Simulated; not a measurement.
Ideal-gas functions of CH$_{5}$BClN (`NCBCl`) at 800 K and 1 bar, from a frequency run at PBE0-D4/def2-TZVP.

Molar mass 77.32 g/mol, point group C1 (symmetry number 1), electronic degeneracy 1, moments of inertia 37.49, 148.822, 182.467 u Å². Harmonic wavenumbers (cm⁻¹, unscaled): 141, 185, 253, 490, 577, 738, 796, 883, 912, 1093, 1166, 1181, 1242, 1377, 1449, 1659, 2653, 2883, 3019, 3546, 3631.

Use S(trans) = R[1.5 ln M + 2.5 ln T − 1.1517]; rotational temperatures θ = 24.2544 K / I; S(rot) = R[ln(√π/σ · √(T³/θAθBθC)) + 1.5]; for each mode x = 1.438777 ν̃/T, S = R[x/(eˣ − 1) − ln(1 − e⁻ˣ)] and H = RT x/(eˣ − 1); 1 cm⁻¹ = 0.0119627 kJ/mol; R = 8.31446 J/(mol·K).

Task: By hand: the entropy, in J/(mol·K).

Result: Translation 183.6. Rotation: θ = 0.647, 0.163, 0.1329 K, giving 118.3. Vibration, mode by mode: 19.74, 17.50, 14.93, 9.63, 8.37, 6.55, 6.01, 5.29, 5.07, 3.92, 3.53, 3.46, 3.17, 2.62, 2.36, 1.75, 0.41, 0.29, 0.24, 0.10, 0.09, in all 115.0. Electronic 0.0. Sum 416.9 J/(mol·K).

Task: By hand: H − E and G − E in kJ/mol, counted from the electronic energy.

Result: Zero-point energy ½ × 29874 × 0.0119627 = 178.7; thermal vibration 48.6; translation, rotation and pV give 4 RT = 26.6. H − E = 253.9 kJ/mol, and G − E = 253.9 − 800 × 416.9/1000 = -79.6 kJ/mol.

Vibration gives 28 % of the entropy, 19.7 J/(mol·K) of it from the mode under 150 cm⁻¹: soft modes count most, and the harmonic formula is weakest for them. The sum counts one conformer and one mirror image; others add a mixing term.

Wall times of runs on this molecule (9 atoms): PBE0-D4/def2-TZVP relaxation, 25 s; PBE0-D4/def2-TZVP vibrational analysis, 1.7 min. They ran on 2 threads of Arm Neoverse V2. The hosts were shared, and the program was a development build.
